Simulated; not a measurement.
Cl XVII, 1 electrons, occupied as 1s0.75 2p0.25 (fractional occupations, a model configuration). All-electron calculation, scalar-relativistic Kohn-Sham, TASK exchange with Perdew-Wang LDA correlation, spin-polarised, spherical densities, finite nucleus; open shells are filled with parallel spins first; meta-GGA in the generalised Kohn-Sham scheme; Fermi nuclear charge, rms radius 3.3654 fm. Program: a radial shooting solver on a logarithmic mesh with Libxc functionals.

Normalised radial functions P(r) = r R(r), r in bohr:

```
   r/bohr * 1s up, o 2p up (the largest magnitude, 3.03, reaches the edge; | marks zero, & curves that meet)
 0.004705 o          *
 0.005701 o            *
 0.006853 o               *
 0.008303 o                  *
 0.009981 o                     *
    0.012 |o                       *
  0.01454 |o                           *
  0.01747 |o                               *
  0.02117 | o                                   *
  0.02545 | o                                       *
  0.03059 |  o                                           *
  0.03706 |   o                                              *
  0.04455 |     o                                              *
  0.05398 |       o                                              *
  0.06489 |         o                                            *
  0.07799 |            o                                       *
   0.0945 |                o                              *
   0.1136 |                    o                    *
   0.1376 |                        o       *
   0.1654 |                        *   o
   0.1989 |                *             o
    0.241 |         *                     o
   0.2896 |    *                         o
   0.3509 | *                         o
   0.4218 |*                    o
   0.5071 *               o
   0.6144 *         o
   0.7385 *    o
   0.8948 * o
    1.076 *o
```

1s up: eigenvalue -3881.7 eV, 0 radial nodes, <r> = 0.0877 bohr, 90 % of the charge inside 0.156 bohr. 2p up: eigenvalue -903.82 eV, 0 radial nodes, <r> = 0.303 bohr, 90 % of the charge inside 0.485 bohr.

The calculation behind this took 0.08 s on one thread (processor not recorded).
